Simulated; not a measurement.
All-electron atom: Fr IV in [Xe] 4f14 5d10 6s1.75 6p4 7p0.25 (fractional occupations, a model configuration). Method: Dirac Kohn-Sham, BP86, spin-unpolarised, spherical densities, finite nucleus; open shells fill j = l - 1/2 first; Fermi nuclear charge, rms radius 5.6951 fm; computed with a radial shooting solver on a logarithmic mesh with Libxc functionals.

Normalised radial functions P(r) = r R(r) (large component), r in bohr:

r,6s1/2,6d3/2
0.002056,0.0799,0.0001
0.002412,0.0868,0.0001
0.002831,0.0936,0.0002
0.003322,0.1000,0.0002
0.003898,0.1056,0.0003
0.004575,0.1099,0.0005
0.005369,0.1122,0.0007
0.0063,0.1119,0.0010
0.007334,0.1084,0.0015
0.008607,0.1004,0.0022
0.0101,0.0870,0.0032
0.01185,0.0676,0.0047
0.01391,0.0415,0.0069
0.01632,0.0090,0.0099
0.01915,-0.0291,0.0143
0.02248,-0.0704,0.0202
0.02638,-0.1111,0.0283
0.03096,-0.1458,0.0389
0.03633,-0.1674,0.0524
0.04229,-0.1688,0.0680
0.04963,-0.1438,0.0867
0.05824,-0.0886,0.1065
0.06834,-0.0063,0.1248
0.0802,0.0908,0.1376
0.09412,0.1810,0.1397
0.1104,0.2359,0.1255
0.1296,0.2282,0.0908
0.1521,0.1441,0.0346
0.1785,-0.0052,-0.0377
0.2078,-0.1692,-0.1102
0.2439,-0.3036,-0.1726
0.2862,-0.3347,-0.2002
0.3358,-0.2278,-0.1772
0.3941,-0.0034,-0.0995
0.4625,0.2613,0.0205
0.5427,0.4586,0.1554
0.6369,0.4948,0.2687
0.7474,0.3322,0.3254
0.877,0.0091,0.3023
1.029,-0.3754,0.1955
1.198,-0.6914,0.0318
1.406,-0.8882,-0.1766
1.65,-0.9145,-0.3849
1.936,-0.7952,-0.5555
2.272,-0.5926,-0.6577
2.667,-0.3780,-0.6747
3.129,-0.2042,-0.6101
3.672,-0.0920,-0.4879
4.309,-0.0338,-0.3442
5.057,-0.0099,-0.2112
5.887,-0.0024,-0.1136
6.909,-0.0004,-0.0489
8.108,0.0000,-0.0169
9.514,0.0000,-0.0046
11.17,0.0000,-0.0009
13.1,0.0000,-0.0001

6s1/2: eigenvalue -55.531 eV, 5 radial nodes at r = 0.0170, 0.0691, 0.178, 0.395, 0.880 bohr, <r> = 1.71 bohr, 90 % of the charge inside 2.42 bohr. 6d3/2 (empty): eigenvalue -20.276 eV, 3 radial nodes at r = 0.165, 0.451, 1.23 bohr, <r> = 2.89 bohr, 90 % of the charge inside 4.20 bohr.

Time and hardware: the calculation behind this took 0.25 s on one thread (processor not recorded).
